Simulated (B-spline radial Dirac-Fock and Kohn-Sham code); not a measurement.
**The L2-M45M45 Auger spectrum of Rf²⁺**

System: the Rf²⁺ ion, [Rn] 5f14 7s2 (predicted ground configuration).

Input file task.json (cfg lists n, l and occupation; rrms is the nuclear radius in fm):

```json
{"items": [{
  "Z": 104,
  "q": 2,
  "cfg": [[1, 0, 2], [2, 0, 2], [2, 1, 6], [3, 0, 2], [3, 1, 6], [3, 2, 10], [4, 0, 2], [4, 1, 6], [4, 2, 10], [4, 3, 14], [5, 0, 2], [5, 1, 6], [5, 2, 10], [5, 3, 14], [6, 0, 2], [6, 1, 6], [7, 0, 2]],
  "A": 267,
  "rrms": 5.9532,
  "do": ["binding", "quiet", "double"]
}]}
```

Command: `python xray_run.py task.json out`

Method: Dirac-Fock (average of configuration) total-energy differences with a finite nucleus, the Breit interaction including its frequency dependence, and self-energy and vacuum-polarisation corrections. Computed with a radial finite-basis atomic code. The two-hole levels come from diagonalising the Coulomb interaction among the jj configurations; intensities are independent-particle Coulomb rates. Kinetic energies are from the vacuum level. Correlation energy is missing from these numbers.

```
kinetic energy (eV)  J  leading jj holes (weight)  leading LS term (weight)  intensity (%)
            19139.2  0                M4M4 (1.00)                ³P0 (0.56)            1.6
            19174.4  2                M4M4 (1.00)                ³F2 (0.65)           18.2
            19475.4  4                M4M5 (1.00)                ¹G4 (0.83)           67.3
            19476.5  1                M4M5 (1.00)                ³P1 (1.00)            1.0
            19483.2  2                M4M5 (1.00)                ³P2 (0.51)            1.3
            19497.7  3                M4M5 (1.00)                ³F3 (1.00)            8.3
            19765.2  0                M5M5 (1.00)                ¹S0 (0.56)            0.1
            19795.6  2                M5M5 (1.00)                ¹D2 (0.48)            1.5
            19808.1  4                M5M5 (1.00)                ³F4 (0.83)            0.8
```

The strongest line, by its leading LS label ¹G4, lies at 19475.4 eV. The mean weight of the leading component is 1.00 in jj and 0.71 in LS coupling, so jj labels describe these levels better.

Run: 64 s of CPU time on 1 thread of Neoverse-V1 (shared host), peak memory 0.68 GiB.
